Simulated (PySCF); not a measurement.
Compound: C₅H₄ClFO.
Atom-mapped SMILES: `[F:1][CH2:2][c:3]1[cH:4][cH:5][c:6]([Cl:7])[o:8]1` (hydrogens: H9, H10 on C2; H11 on C4; H12 on C5)

Computed with PySCF at CAM-B3LYP/def2-SVPD, non-relativistic, on one gas-phase PBE0-D3(BJ)/def2-SVP geometry that isn't relaxed in the solvent. The solvent is an IEF-PCM continuum (Bondi radii, 1.10 Å for H, scaled by 1.2). Only the electrostatic response of the medium enters.

Gas phase at CAM-B3LYP/def2-SVPD: HOMO -8.16 eV, LUMO 0.45 eV, dipole 2.59 D.

Question: What does the continuum do to the energy, the frontier levels and the dipole at CAM-B3LYP/def2-SVPD in cyclohexane and acetonitrile?

Answer: 
```tsv
solvent	ε	E(solvent) − E(gas) (kJ/mol)	polarisation term (kJ/mol)	distortion of the solute (kJ/mol)	HOMO (eV)	LUMO (eV)	dipole (D)
cyclohexane	2.017	-7.63	-8.13	0.50	-8.10	0.51	2.90
acetonitrile	35.69	-19.53	-23.08	3.55	-8.06	0.56	3.44
```

Polarisation term: ½ Σ q·V over the induced surface charges. Distortion: the rise of the solute's own energy as its density leaves the gas-phase optimum. From cyclohexane to acetonitrile the lowering changes by a factor 2.56, Onsager's factor (ε − 1)/(2ε + 1) by 2.37 and ε itself by 17.7.

Question: Which radius a makes the point-dipole formula ΔE = −[(ε − 1)/(2ε + 1)]·μ²/a³ give the value in acetonitrile, with the gas-phase dipole?

Answer: μ = 1.020 au and |ΔE| = 0.00744 Eh give a = 2.15 Å; the farthest nucleus lies 3.41 Å from the centroid of the nuclei, so such a sphere wouldn't even hold the nuclei. The formula assumes a rigid point dipole at the centre of a sphere.

Question: How does the static polarisability (CAM-B3LYP/def2-SVPD, frozen core, with the continuum's full static response) change?

Answer: 
```json
{"medium": "gas", "isotropic (au)": "75.9", "principal values (au)": "51.8, 75.6, 100.2", "⟨r²⟩ of the electrons (bohr²)": "1290.1"}
{"medium": "cyclohexane", "isotropic (au)": "84.8", "principal values (au)": "57.3, 85.3, 111.7", "⟨r²⟩ of the electrons (bohr²)": "1289.9"}
{"medium": "acetonitrile", "isotropic (au)": "100.7", "principal values (au)": "69.8, 103.2, 129.2", "⟨r²⟩ of the electrons (bohr²)": "1289.4"}
```

The isotropic value in acetonitrile is 1.33 times the gas-phase one; no cavity-field correction is applied. ⟨r²⟩ is taken about the centre of nuclear charge.

Conformer computed: `[F:1][CH2:2][c:3]1[cH:4][cH:5][c:6]([Cl:7])[o:8]1`: F1–C2–C3–C4 -100°.

Run times: 3 timed runs behind this (TDDFT CAM-B3LYP/def2-SVPD; inputs of 12 atoms) took 53 to 71 s of wall time each, on one thread of Arm Neoverse N1. The hosts were shared, so the times are rough.
